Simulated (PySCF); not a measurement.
Mean harmonic wavenumber (cm⁻¹) of eight silicon and germanium compounds: PBE-D3(BJ) beside PBE0-D3(BJ), computed with PySCF for isolated molecules in the bases named; differences from unrounded values. The eight are the first of their class met in an unordered collection, after screening for sound electronic states; none was chosen by its value. Each level has its own optimised geometry.

```
molecule                                                        basis  PBE0-D3(BJ)  PBE-D3(BJ)  difference
-----------------------------------------------------------  --------  -----------  ----------  ----------
difluoromethyl(fluoro)silane (CH3F3Si), SMILES F[SiH2]C(F)F  def2-SVP         1042           …           …
CH8ClNSi2, SMILES C[Si@@H](Cl)N[SiH3]                        def2-SVP         1190           …           …
C₄H₇NSi, SMILES C=C(C#C)[SiH2]N                              def2-SVP         1268        1224         -44
GeFCl₂Br, SMILES [Cl][Ge]([Cl])([F])[Br]                     def2-SVP          310         294         -16
CH₈O₂Si₂, SMILES C[Si](O)(O)[SiH3]                           def2-SVP         1194           …           …
CH5BrClNSi, SMILES C[Si](Cl)(Br)N                            def2-SVP         1216        1179         -37
ethenyl silylformate (C3H6O2Si), SMILES C=COC(=O)[SiH3]      def2-SVP         1196        1150         -45
C4H9NSi, SMILES [SiH2](C#CC)CN                               def2-SVP         1346        1300         -46
```

Question: Complete the blanks. (The exact figures need the calculation; the answer reports its results.)

Answer: 
- CH₈O₂Si₂, SMILES C[Si](O)(O)[SiH3], PBE-D3(BJ): 1155
- CH₈O₂Si₂, SMILES C[Si](O)(O)[SiH3], difference: -39
- CH8ClNSi2, SMILES C[Si@@H](Cl)N[SiH3], PBE-D3(BJ): 1152
- CH8ClNSi2, SMILES C[Si@@H](Cl)N[SiH3], difference: -38
- difluoromethyl(fluoro)silane (CH3F3Si), SMILES F[SiH2]C(F)F, PBE-D3(BJ): 998
- difluoromethyl(fluoro)silane (CH3F3Si), SMILES F[SiH2]C(F)F, difference: -44

PBE-D3(BJ) lies below PBE0-D3(BJ) in 8 and above it in 0 of the eight; the mean signed difference is -39 and the largest -46 cm⁻¹.
